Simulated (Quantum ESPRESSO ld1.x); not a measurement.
The numbers below are computed, except where a source is named.
Bi62+, 21 electrons, occupied as [Ar] 3d3.

Code: ld1.x of Quantum ESPRESSO 7.5. Model: scalar-relativistic Kohn-Sham, LDA (Slater exchange, VWN5 correlation), spin-polarised, spherical densities, point nucleus; open shells are filled with parallel spins first.

Energy parts (Ry):
part                      energy
total                 -35058.455
kinetic                40705.046
electron-nucleus      -79533.699
Hartree                 4197.834
exchange-correlation    -427.637

Orbitals (lengths in bohr, moments of r in powers of bohr):
orbital  occ.  eigenvalue (Ry)       <r^4>
1s up       1         -6997.75   3.326e-07
1s down     1         -6997.71   3.326e-07
2s up       1         -1526.70  0.00004634
2s down     1         -1525.34  0.00004625
2p up       3         -1355.03  0.00003838
2p down     3         -1353.90  0.00003827
3s up       1         -582.609    0.001364
3s down     1         -581.052    0.001371
3p up       3         -532.810    0.001439
3p down     3         -531.263    0.001447
3d up       3         -490.506   0.0009872
3d down     0         -488.581   0.0009954
4s up       0         -301.262     0.01628
4s down     0         -300.703     0.01637
4p up       0         -281.487     0.01810
4p down     0         -280.943     0.01821

The highest occupied level is 3d up at -6673.7 eV. Spin moment in Bohr magnetons: 3. Summed over all electrons, <r^2> = 0.3561 bohr^2, which gives a Langevin (diamagnetic) susceptibility term of -0.282 x 10^-6 cm^3/mol. The density falls to 0.001 e/bohr^3 at r = 0.53 bohr.

The calculation behind this took 0.74 s (wall time) on one thread (processor not recorded).
